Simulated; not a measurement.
The numbers below are computed, except where a source is named.
Ionisation ladder of krypton, from Kr to Kr21+. Each ion is in the ground configuration listed by NIST, and IE = E(next ion) - E(this ion). Code: a radial shooting solver on a logarithmic mesh with Libxc functionals. Model: Dirac Kohn-Sham, PBE, spin-unpolarised, spherical densities, finite nucleus; open shells fill j = l - 1/2 first; Fermi nuclear charge, rms radius 4.1884 fm.

species,configuration,E (hartree),"IE, Delta-SCF (eV)",<r> HOMO (bohr),"IE, NIST (eV)",kind,error (eV)
Kr,[Kr],-2790.45584,14.058,1.96,14.000,exp.,+0.058
Kr+,[Ar] 3d10 4s2 4p5,-2789.93923,24.888,1.84,24.360,exp.,+0.528
Kr2+,[Ar] 3d10 4s2 4p4,-2789.02463,36.727,1.75,35.84,exp.,+0.889
Kr3+,[Ar] 3d10 4s2 4p3,-2787.67495,49.398,1.67,50.9,exp.,-1.452
Kr4+,[Ar] 3d10 4s2 4p2,-2785.85960,63.853,1.58,64.7,semi-emp.,-0.837
Kr5+,[Ar] 3d10 4s2 4p1,-2783.51303,78.015,1.53,78.5,semi-emp.,-0.475
Kr6+,[Ar] 3d10 4s2,-2780.64604,110.35,1.36,109.13,theory,+1.2
Kr7+,[Ar] 3d10 4s1,-2776.59072,126.81,1.33,125.80,exp.,+1.0
Kr8+,[Ar] 3d10,-2771.93047,233.08,0.543,233,semi-emp.,+0.1
Kr9+,[Ar] 3d9,-2763.36488,271.19,0.526,268,theory,+3.2
Kr10+,[Ar] 3d8,-2753.39886,311.13,0.512,308,theory,+3.1
Kr11+,[Ar] 3d7,-2741.96503,352.84,0.498,350,theory,+2.8
Kr12+,[Ar] 3d6,-2728.99822,396.28,0.486,391,theory,+5.3
Kr13+,[Ar] 3d5,-2714.43514,441.39,0.474,446,theory,-4.6
Kr14+,[Ar] 3d4,-2698.21417,490.09,0.461,492,theory,-1.9
Kr15+,[Ar] 3d3,-2680.20375,538.63,0.450,540,theory,-1.4
Kr16+,[Ar] 3d2,-2660.40949,588.73,0.441,591,theory,-2.3
Kr17+,[Ar] 3d1,-2638.77388,640.36,0.432,640,theory,+0.4
Kr18+,[Ar],-2615.24100,786.88,0.467,785.32,semi-emp.,+1.6
Kr19+,[Ne] 3s2 3p5,-2586.32368,835.71,0.461,832,semi-emp.,+4.1
Kr20+,[Ne] 3s2 3p4,-2555.61188,885.24,0.456,883,semi-emp.,+2.4
Kr21+,[Ne] 3s2 3p3,-2523.08001,935.39,0.451,945,semi-emp.,-9.6

Reference values: NIST Atomic Spectra Database (exp. = measured, semi-emp. = semi-empirical, theory = theoretical value adopted there). Errors are taken from the NIST values before rounding. The ionisation energy per charge of the ion left behind rises most, in proportion, at Kr8+ ([Ar] 3d10), from 15.851 to 25.898 eV. Against the entries that are not theoretical the mean signed error is +0.1 % and the largest -2.9 %. Spin polarisation and multiplet splitting are left out, so open shells lie too high by an amount that depends on their filling.

Beside tabulated values, note that spin-unpolarised runs miss the spin-polarisation part of the exchange energy of open shells.

Cost: 23 timed runs behind this took 0.06 to 0.12 s of wall time each (median 0.08 s), on one thread (processor not recorded).
